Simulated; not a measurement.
The gradient vanishes at this geometry of [BH3]+ (point group C2v).

```xyz
4

B     -0.2697     0.0000     0.0000
H     -0.4349     0.0000     1.1772
H     -0.4349     0.0000    -1.1772
H      1.1395     0.0000     0.0000
```
Charge +1, spin multiplicity 2.

### Question
Minimum or saddle, according to CAM-B3LYP/def2-TZVP, unrestricted?

### Answer
First-order saddle, 612i cm⁻¹. Modes (cm⁻¹): 612i, 922, 943, 1316, 2564, 2764. The lowest imaginary mode moves mainly H4, H2, H3. Stepping along it and relaxing lowers the energy by 3.74 kcal/mol: it rearranges (formed B1–H4), and the centre is planar with angles of 70°, 145° and 145° (that point against this one: B–H 1.17/1.27 against 1.19/1.41 Å; sorted bond angles differing by up to 47°, perhaps another electronic state), and the point group is then C2v (minimum). At the final point <S²> = 0.75.
